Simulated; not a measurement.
VO(H2O)(acac)2 (C10H16O6V). Total charge 0; doublet. Geometry PBE-D4/def2-SVP, basis def2-TZVP.

```xyz
33

C     1.5740   -1.9318    1.5852
C     1.8849   -2.4454    2.9713
C     1.8324   -2.7434    0.4586
C     1.5574   -2.3537   -0.8708
C     1.8506   -3.3011   -2.0100
C    -1.2818    2.0370   -1.6046
C    -1.7590    2.4628   -2.9719
C    -1.5387    2.8534   -0.4793
C    -1.2645    2.4589    0.8504
C    -1.7220    3.3188    2.0034
O     1.7610    1.3192   -0.2402
O    -1.4343   -1.1059    0.1985
O     1.0812   -0.7497    1.5419
O     1.0605   -1.2244   -1.2176
O    -0.6710    0.9078   -1.5621
O    -0.6504    1.3796    1.1789
V     0.5621    0.3144   -0.0580
H    -1.8077   -0.7582   -0.6372
H    -1.7947   -0.4985    0.8766
H     2.2881   -3.4752    2.9693
H     2.6152   -1.7645    3.4565
H     0.9628   -2.4096    3.5879
H     2.2521   -3.7438    0.6276
H     2.2542   -4.2730   -1.6697
H     2.5748   -2.8236   -2.7030
H     0.9207   -3.4691   -2.5925
H    -2.3854    3.3732   -2.9485
H    -0.8735    2.6463   -3.6159
H    -2.3213    1.6315   -3.4433
H    -2.0742    3.7985   -0.6379
H    -2.3495    4.1717    1.6862
H    -0.8274    3.7032    2.5369
H    -2.2766    2.6949    2.7332
```

```tsv
run	HOMO (eV)	LUMO (eV)
A	-3.60	-2.59
B	-4.54	-2.40
C	-4.26	-2.46
D	-6.27	-1.71
```

Single mean-field runs in def2-TZVP are fitted with def2-universal-jkfit.

HOMO and LUMO are taken over both spins.

Problem. The runs used B97M-V, PBE, PBE0, r2SCAN. Estimate which is which.

Solution. A PBE (0 % exact exchange); B B97M-V (0 % exact exchange); C r2SCAN (0 % exact exchange); D PBE0 (25 % exact exchange). Exact exchange lowers occupied and raises empty levels; among semilocal functionals meta-GGAs tend to open the gap a little, and such runs are hard to tell apart. The gap grows from 1.02 eV (PBE) to 4.56 eV (PBE0).

Run times: 4 timed runs behind this (inputs of 33 atoms) took 4 to 8 s of wall time each, on one NVIDIA H100 GPU, with 2 threads of AMD EPYC 7R13. Of these: PBE-D4/def2-TZVP single point, 4.8 s; B97M-V/def2-TZVP single point, 8 s. Launch command: `dft run in.yaml --threads 2 --pin off --events-out ev --progress --plain --max-ram 31744MiB --backend cuda --devices 0, --max-vram 18GiB`. This isn't a like-for-like benchmark. The hosts and some GPUs were shared with other jobs. The program was a development build.
